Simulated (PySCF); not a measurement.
BiI$_{2}$, doublet, geometry from GFN2-xTB (such geometries of metal compounds can be far from the true shape) (the spin is typed, not shown lowest) (core potentials on Bi, I).

The PySCF input:
```python
from pyscf import gto, scf, dft, solvent

mol = gto.Mole()
mol.atom = '''
    Bi    0.79652522    0.50974335    0.43411286
    I    -0.89512334    1.17783794   -1.69360629
    I    -0.35226522   -1.97611527    1.01376917
'''
mol.basis = 'def2-svp'
mol.ecp = {'Bi': 'def2-svp', 'I': 'def2-svp'}
mol.spin = 1
mol.verbose = 4
mol.build()

mf = dft.UKS(mol)
mf.xc = 'pbe'
mf = mf.ddCOSMO()
mf.with_solvent.eps = 8.93
mf.kernel()
```

### Question
What number of basis functions does PBE/def2-SVP, ddCOSMO(dichloromethane) run with PySCF give?

### Answer
78

### Question
Estimate the dipole moment that PBE/def2-SVP, ddCOSMO(dichloromethane) returns for this input.

### Answer
4.13 D

### Question
Give the HOMO energy at the level PBE/def2-SVP, ddCOSMO(dichloromethane).

### Answer
-4.66 eV

### Question
What Mulliken (on the basis functions themselves) charges in atom order does PBE/def2-SVP, ddCOSMO(dichloromethane) give?

### Answer
Bi1 0.47, I2 -0.23, I3 -0.23

### Question
Estimate the total energy that PBE/def2-SVP, ddCOSMO(dichloromethane) returns for this input.

### Answer
-810.1296 Eh

These values belong to the state on which the SCF converged, which isn't shown to be the lowest.
